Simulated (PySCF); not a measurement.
Unknown compound

An unknown has the formula C7H11ClSi. Its calculated NMR data are:

1H NMR (400 MHz, computed): δ 6.14 (m, 1H), 6.00 (m, 1H), 4.59 (m, 1H), 4.19 (m, 1H), 2.47 (m, 1H), 2.36 (m, 1H), 2.13 (m, 1H), 2.02 (m, 1H), 1.62 (m, 1H), 1.34 (m, 1H), 1.03 (m, 1H).

13C{1H} NMR (computed): δ 140.8 (C), 113.6 (CH2), 74.5 (C), 33.2 (CH2), 31.8 (CH), 24.0 (CH2), 10.3 (CH2).

PySCF 2.14 calculation with coordinates at the GFN2-xTB level and shielding tensors at PBE0/pcSseg-1 (GIAO); non-relativistic Hamiltonian, in vacuum, one computed conformer.

δ = σ(ref) − σ, references computed at the same level: TMS for 1H, 13C.

Q: Propose a structure and justify it.

A: 
- The formula gives 3 degrees of unsaturation (2 rings in the answer).
- 7 carbon signals for 7 carbons: no two carbons are equivalent.
- Carbon types of the structure: 2 × C, 1 × CH, 4 × CH2, leaving 2 H on heteroatoms.
- δC 140.8: fully substituted alkene carbon; as expected for a trigonal carbon in a double bond.
- δC 113.6: terminal =CH2 carbon; an sp2 carbon of a C=C bond.
- δC 74.5: fully substituted sp3 carbon bonded to Cl; the inductive effect lowers its shielding.
- δC 31.8, 10.3: three-membered-ring carbon.
- δH 6.14, 6.00: hydrogen on a terminal =CH2 carbon; a vinylic proton, deshielded by the sp2 carbon and the C=C anisotropy.
- δH 2.47, 2.36, 2.02, 1.62: hydrogen on an sp3 CH2 bonded to Si.
- δH 2.13, 1.34, 1.03: hydrogen on a three-membered-ring carbon.

Structure: SMILES C=C1C[C@@H]1C1(Cl)C[SiH2]C1.

This is the structure that produced the data.

Carbons that carry Cl, above all several Cl atoms, come out too deshielded, partly because spin–orbit coupling is missing. Shifts are as computed. Against solution values, carbons near 30 ppm lie about +3 ppm off and those near 130 ppm about +5 ppm; carbons on Cl a further +6 ppm. Of 1309 compounds with measured shifts, 239 miss one by over three times the rms of a fit or turn the order of signals round; such compounds aren't used in these exercises. No couplings were computed; multiplicities are counted from neighbouring protons, with m where these are inequivalent, close in shift, in a saturated or five-membered ring or joined by F or P, and br s for small geminal =CH2 splittings.

Cost: the PBE0/pcSseg-1 NMR shielding run behind this (20 atoms in its input) needed 1.8 min of wall time on one thread of Arm Neoverse N1, with a peak memory of 1.1 GiB. The host was shared with other jobs.
